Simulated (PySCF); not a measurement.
PySCF input (TPSSh/def2-TZVPD):

```python
from pyscf import gto, scf, dft

mol = gto.M(
    atom='''
    Ge   -0.00000000   -0.00000000   -1.62366072
    Te    0.00000000    0.00000000    0.99917583
    ''',
    basis='def2-tzvpd',
    ecp='def2-tzvp',
    charge=0,
    spin=2,
    symmetry='C2v',
    verbose=4,
)

mf = dft.UKS(mol, xc='tpssh').density_fit(auxbasis='def2-universal-jkfit')
mf.grids.level = 3
mf.conv_tol = 1e-9
mf.max_cycle = 100
mf.max_memory = 1500
mf.kernel()
if not mf.converged:
    mf = mf.newton()
    mf.kernel(mf.make_rdm1())
mf.analyze()
```

Output:

```
ECP def2-tzvp not found for  Ge
PySCF version 2.14.0

[INPUT] verbose = 4
[INPUT] num. atoms = 2
[INPUT] num. electrons = 56
[INPUT] charge = 0
[INPUT] spin (= nelec alpha-beta = 2S) = 2
[INPUT] symmetry C2v subgroup None
[INPUT] Mole.unit = angstrom
[INPUT] Symbol           X                Y                Z      unit          X                Y                Z       unit  Magmom
[INPUT]  1 Ge     0.000000000000   0.000000000000  -1.623660720000 AA    0.000000000000   0.000000000000  -3.068274080014 Bohr   0.0
[INPUT]  2 Te     0.000000000000   0.000000000000   0.999175830000 AA    0.000000000000   0.000000000000   1.888168668985 Bohr   0.0

nuclear repulsion = 154.949837795481
point group symmetry = Coov, use subgroup C2v
symmetry origin: [0.00000000e+00 0.00000000e+00 2.69960883e-09]
symmetry axis x: [1. 0. 0.]
symmetry axis y: [0. 1. 0.]
symmetry axis z: [0. 0. 1.]
num. orbitals of irrep A1 = 49
num. orbitals of irrep A2 = 12
num. orbitals of irrep B1 = 26
num. orbitals of irrep B2 = 26
number of shells = 37
number of NR pGTOs = 207
number of NR cGTOs = 113
basis = def2-tzvpd
ecp = def2-tzvp

******** <class 'pyscf.df.df_jk.DFSymAdaptedUKS'> ********
method = DFSymAdaptedUKS
initial guess = minao
damping factor = 0
level_shift factor = 0
DIIS = <class 'pyscf.scf.diis.CDIIS'>
diis_start_cycle = 1
diis_space = 8
diis_damp = 0
SCF conv_tol = 1e-09
SCF conv_tol_grad = None
SCF max_cycles = 100
direct_scf = False
number electrons alpha = 29  beta = 27
XC library pyscf.dft.libxc version 7.1.2
    S. Lehtola, C. Steigemann, M. J. T. Oliveira, and M. A. L. Marques,  SoftwareX 7, 1–5 (2018)
XC functionals = tpssh
    V. N. Staroverov, G. E. Scuseria, J. Tao, and J. P. Perdew,  J. Chem. Phys. 119, 12129 (2003)
radial grids:
    Treutler-Ahlrichs [JCP 102, 346 (1995); DOI:10.1063/1.469408] (M4) radial grids

becke partition: Becke, JCP 88, 2547 (1988); DOI:10.1063/1.454033
pruning grids: <function nwchem_prune>
grids dens level: 3
symmetrized grids: C2v
atomic radii adjust function: <function treutler_atomic_radii_adjust>
small_rho_cutoff = 0
Freeze 0 electrons in irreps []
    56 free electrons in irreps A1 A2 B1 B2
Set gradient conv threshold to 3.16228e-05
[...]
WARN: beta-B1 LUMO -0.184297122580112 < system HOMO -0.169310736196479

Extra cycle  E= -2344.86812808055  delta_E= -1.86e-11  |g|= 2.42e-06  |ddm|= 1.03e-05
converged SCF energy = -2344.86812808055  <S^2> = 2.0074685  2S+1 = 3.0049749
**** SCF Summaries ****
Total Energy =                       -2344.868128080550377
Nuclear Repulsion Energy =             154.949837795481415
One-electron Energy =                -3670.606743743025618
Two-electron Energy =                 1170.788777866993996
Two-electron Coulomb Energy =         1270.408266388285483
DFT Exchange-Correlation Energy =      -99.619488521291487
HOMO-LUMO gap [eV] =                    -0.407800344929910
Wave-function symmetry = A1
alpha occupancy for each irrep:     A1   A2   B1   B2
                                    14    2    7    6
beta  occupancy for each irrep:     A1   A2   B1   B2
                                    14    2    5    6
**** MO energy ****
alpha MO #1 (A1 #1), energy= -398.485631642342 occ= 1
alpha MO #2 (A1 #2), energy= -49.5979732525212 occ= 1
alpha MO #3 (B2 #1), energy= -44.0915332751066 occ= 1
alpha MO #4 (B1 #1), energy= -44.089624152331 occ= 1
alpha MO #5 (A1 #3), energy= -44.0893760531545 occ= 1
alpha MO #6 (A1 #4), energy= -6.19605809830567 occ= 1
alpha MO #7 (A1 #5), energy= -6.16374377219 occ= 1
alpha MO #8 (B1 #2), energy= -4.34585224049695 occ= 1
alpha MO #9 (A1 #6), energy= -4.33592915019801 occ= 1
alpha MO #10 (B2 #2), energy= -4.3338563745884 occ= 1
alpha MO #11 (B2 #3), energy= -4.33360597063854 occ= 1
alpha MO #12 (A1 #7), energy= -4.32698347707514 occ= 1
alpha MO #13 (B1 #3), energy= -4.32673381644095 occ= 1
alpha MO #14 (A1 #8), energy= -1.56549132117403 occ= 1
alpha MO #15 (B1 #4), energy= -1.56344607239308 occ= 1
alpha MO #16 (A2 #1), energy= -1.56109347200996 occ= 1
alpha MO #17 (A1 #9), energy= -1.55289719741457 occ= 1
alpha MO #18 (B2 #4), energy= -1.55265538543139 occ= 1
alpha MO #19 (A1 #10), energy= -1.16612775130161 occ= 1
alpha MO #20 (B2 #5), energy= -1.164276546445 occ= 1
alpha MO #21 (A2 #2), energy= -1.16411020731833 occ= 1
alpha MO #22 (A1 #11), energy= -1.15889800837696 occ= 1
alpha MO #23 (B1 #5), energy= -1.15878448433396 occ= 1
alpha MO #24 (A1 #12), energy= -0.613191918645967 occ= 1
alpha MO #25 (A1 #13), energy= -0.452757149533156 occ= 1
alpha MO #26 (B1 #6), energy= -0.275432628223157 occ= 1
alpha MO #27 (A1 #14), energy= -0.257807606279314 occ= 1
alpha MO #28 (B2 #6), energy= -0.243894970678745 occ= 1
alpha MO #29 (B1 #7), energy= -0.169310736196479 occ= 1
alpha MO #30 (B2 #7), energy= -0.122864232015978 occ= 0
alpha MO #31 (A1 #15), energy= -0.0419550061662175 occ= 0
alpha MO #32 (A1 #16), energy= 0.00777547781706889 occ= 0
alpha MO #33 (B1 #8), energy= 0.021444165108143 occ= 0
alpha MO #34 (B2 #8), energy= 0.0247633796410156 occ= 0
alpha MO #35 (A1 #17), energy= 0.0276481060468912 occ= 0
alpha MO #36 (A2 #3), energy= 0.0541826297378787 occ= 0
alpha MO #37 (A1 #18), energy= 0.0553483572432254 occ= 0
alpha MO #38 (A1 #19), energy= 0.0712509281202151 occ= 0
alpha MO #39 (B1 #9), energy= 0.0858981263345538 occ= 0
alpha MO #40 (B2 #9), energy= 0.094725204550698 occ= 0
alpha MO #41 (B1 #10), energy= 0.103243528098991 occ= 0
alpha MO #42 (B2 #10), energy= 0.109515288610532 occ= 0
alpha MO #43 (A1 #20), energy= 0.115670298961352 occ= 0
alpha MO #44 (A2 #4), energy= 0.116159490478271 occ= 0
alpha MO #45 (A1 #21), energy= 0.122943352738362 occ= 0
alpha MO #46 (A1 #22), energy= 0.154211706794674 occ= 0
alpha MO #47 (B1 #11), energy= 0.213319053120422 occ= 0
alpha MO #48 (B2 #11), energy= 0.2223783647242 occ= 0
alpha MO #49 (A1 #23), energy= 0.246293870305878 occ= 0
alpha MO #50 (B1 #12), energy= 0.266706552070403 occ= 0
alpha MO #51 (B2 #12), energy= 0.278115795120755 occ= 0
alpha MO #52 (A2 #5), energy= 0.281912405129354 occ= 0
alpha MO #53 (A1 #24), energy= 0.283177956245324 occ= 0
alpha MO #54 (A1 #25), energy= 0.313564212829449 occ= 0
alpha MO #55 (A2 #6), energy= 0.337245317791387 occ= 0
alpha MO #56 (A1 #26), energy= 0.33939638762254 occ= 0
alpha MO #57 (B1 #13), energy= 0.368330316834964 occ= 0
alpha MO #58 (B2 #13), energy= 0.383764829395069 occ= 0
alpha MO #59 (A1 #27), energy= 0.418945810708921 occ= 0
alpha MO #60 (B1 #14), energy= 0.432485187617033 occ= 0
alpha MO #61 (B2 #14), energy= 0.441690463568314 occ= 0
alpha MO #62 (A1 #28), energy= 0.466895698736666 occ= 0
alpha MO #63 (A1 #29), energy= 0.505130806875769 occ= 0
alpha MO #64 (A1 #30), energy= 0.679567761556447 occ= 0
alpha MO #65 (B1 #15), energy= 0.762617527671619 occ= 0
alpha MO #66 (A1 #31), energy= 0.764128035856703 occ= 0
alpha MO #67 (A2 #7), energy= 0.765096574892851 occ= 0
alpha MO #68 (B2 #15), energy= 0.773275124689495 occ= 0
alpha MO #69 (B1 #16), energy= 0.779987700778715 occ= 0
alpha MO #70 (B2 #16), energy= 0.786700094205327 occ= 0
alpha MO #71 (A1 #32), energy= 0.818674806151428 occ= 0
alpha MO #72 (A2 #8), energy= 1.00257941159487 occ= 0
alpha MO #73 (A1 #33), energy= 1.00469008081828 occ= 0
alpha MO #74 (B1 #17), energy= 1.01053701202748 occ= 0
alpha MO #75 (B2 #17), energy= 1.01222482411634 occ= 0
alpha MO #76 (B1 #18), energy= 1.01250841434744 occ= 0
alpha MO #77 (B1 #19), energy= 1.01802821670553 occ= 0
alpha MO #78 (B2 #18), energy= 1.02041520967498 occ= 0
alpha MO #79 (B2 #19), energy= 1.03536117570144 occ= 0
alpha MO #80 (A1 #34), energy= 1.05021795335869 occ= 0
alpha MO #81 (A2 #9), energy= 1.05407548936135 occ= 0
alpha MO #82 (A1 #35), energy= 1.0564765622648 occ= 0
alpha MO #83 (A1 #36), energy= 1.22383235021675 occ= 0
alpha MO #84 (B1 #20), energy= 1.26564380788015 occ= 0
alpha MO #85 (B2 #20), energy= 1.27433923654502 occ= 0
alpha MO #86 (A1 #37), energy= 1.42035616035097 occ= 0
alpha MO #87 (A2 #10), energy= 1.42269179103586 occ= 0
alpha MO #88 (A1 #38), energy= 1.42691039344155 occ= 0
alpha MO #89 (B1 #21), energy= 1.43946269161405 occ= 0
alpha MO #90 (B2 #21), energy= 1.45686561243478 occ= 0
alpha MO #91 (A1 #39), energy= 1.5781541220081 occ= 0
alpha MO #92 (B2 #22), energy= 2.69978319204392 occ= 0
alpha MO #93 (B1 #22), energy= 2.70672612852289 occ= 0
alpha MO #94 (A2 #11), energy= 2.70947361929596 occ= 0
alpha MO #95 (A1 #40), energy= 2.71139964601277 occ= 0
alpha MO #96 (A1 #41), energy= 2.7807076911979 occ= 0
alpha MO #97 (B2 #23), energy= 2.81562931195533 occ= 0
alpha MO #98 (B1 #23), energy= 2.81564225269855 occ= 0
alpha MO #99 (A1 #42), energy= 2.82817984893651 occ= 0
alpha MO #100 (A2 #12), energy= 2.82830394671642 occ= 0
alpha MO #101 (B1 #24), energy= 2.91679815479332 occ= 0
alpha MO #102 (B2 #24), energy= 2.92725404855734 occ= 0
[...]
```

This is an excited triplet: at this geometry the singlet lies 1.66 eV lower at CCSD(T)/CBS(def2-TZVPPD,def2-QZVPPD).
